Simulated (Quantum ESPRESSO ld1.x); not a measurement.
Problem. All-electron atom: Po XXVII in [Kr] 4d10 4f12 (the NIST ground configuration). Calculated with ld1.x of Quantum ESPRESSO 7.5: Dirac Kohn-Sham, BLYP, spin-unpolarised, spherical densities, point nucleus; open shells are shared between the two j in proportion to 2j + 1. Some entries of the table are withheld. Estimate them.

orbital,occ.,eigenvalue (eV),<r> (bohr),r(max) (bohr)
1s1/2,2,-93879.3,0.01553,0.0094
2s1/2,2,-17536.5,0.06462,0.055
2p1/2,2,-16885.6,0.05289,0.041
2p3/2,4,-14426.1,0.06206,0.048
3s1/2,2,-4804.49,(1),0.157
3p1/2,2,(2),0.1584,0.146
3p3/2,4,(3),0.1750,0.162
3d3/2,4,(4),0.1517,(5)
3d5/2,6,(6),0.1567,(7)
4s1/2,2,-1648.24,0.3648,0.348
4p1/2,2,-1519.39,0.3643,0.345
4p3/2,4,-1376.35,0.3964,0.374
4d3/2,4,-1167.17,0.3946,0.365
4d5/2,6,-1139.68,0.4042,0.374
4f5/2,5.14286,-867.945,(8),0.322
4f7/2,6.85714,-861.002,(9),0.324
5s1/2,0,-781.265,0.7100,0.699
5p1/2,0,-728.015,(10),0.716
5p3/2,0,-684.210,(11),0.763

Solution. 
(1) 3s1/2 <r> (bohr): 0.1678
(2) 3p1/2 eigenvalue (eV): -4510.82
(3) 3p3/2 eigenvalue (eV): -3956.45
(4) 3d3/2 eigenvalue (eV): -3478.65
(5) 3d3/2 r(max) (bohr): 0.125
(6) 3d5/2 eigenvalue (eV): -3361.40
(7) 3d5/2 r(max) (bohr): 0.129
(8) 4f5/2 <r> (bohr): 0.3933
(9) 4f7/2 <r> (bohr): 0.3977
(10) 5p1/2 <r> (bohr): 0.7286
(11) 5p3/2 <r> (bohr): 0.7766

Run time: the calculation behind this took 1.6 s of wall time on one thread (processor not recorded).
